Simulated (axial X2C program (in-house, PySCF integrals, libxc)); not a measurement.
## Working with the constants of RaIn

A bond curve at the PBE level, two-component, was computed with an in-house relativistic program for diatomic molecules (basis Ra dyall-v2z [13s15p10d5f], In dyall-v2z [9s10p7d] (cores contracted in-house)) for the state Ω = 1/2 (⟨Sz⟩ = -0.49, ⟨Lz⟩ = 0.99 at PBE). Its fit gives Re = 3.6794 Å, ωe = 71.8 cm⁻¹, ωexe = 0.219 cm⁻¹ and αe = 6.023e-05 cm⁻¹; the masses are 226.0254 and 114.9039 u. Two-component means X2C with spin–orbit coupling and atomic mean-field Coulomb and Gaunt terms.

Q: Find the reduced mass, Be and the force constant.

A: From the PBE values: μ = 76.1777 u. Be = 16.8576/(μ Re²) = 0.01635 cm⁻¹. k = 5.8918×10⁻⁷ μ ωe² = 0.231 mdyn/Å.

Q: A Morse curve ties αe to the other constants (Pekeris). How well does that hold?

A: αe(Morse) = 6Be²/ωe × (√(ωexe/Be) − 1) = 5.940e-05 cm⁻¹; the PBE curve gives 6.023e-05 cm⁻¹, a ratio of 0.99.

Q: Estimate the centrifugal constant by the Kratzer relation.

A: D = 4Be³/ωe² = 3.39e-09 cm⁻¹.

Q: Where do the fundamental and the first overtone lie?

A: ν(1←0) = ωe − 2ωexe = 71.4 cm⁻¹; ν(2←0) = 2ωe − 6ωexe = 142.3 cm⁻¹.

Q: The dipole moment p changes by 0.71 D/Å at Re. What harmonic infrared intensity follows?

A: I = 42.256 × (dp/dR)²/μ = 0.28 km/mol.

Occupations by symmetry block were frozen at the best pattern of an incomplete PBE0 search. Density functionals use the spin component along the axis (collinear). PBE0 can misorder states that lie within some tenths of an eV, so this need not be the ground state of the molecule. The nearest other 2c determinant of the search, Ω = 3/2, lies 0.18 eV up at the distance of the search. Without a current term, density functionals place determinants with orbital angular momentum somewhat too high.

The calculation behind this (2 atoms in its input) needed 7 s of wall time on one thread (processor not recorded).
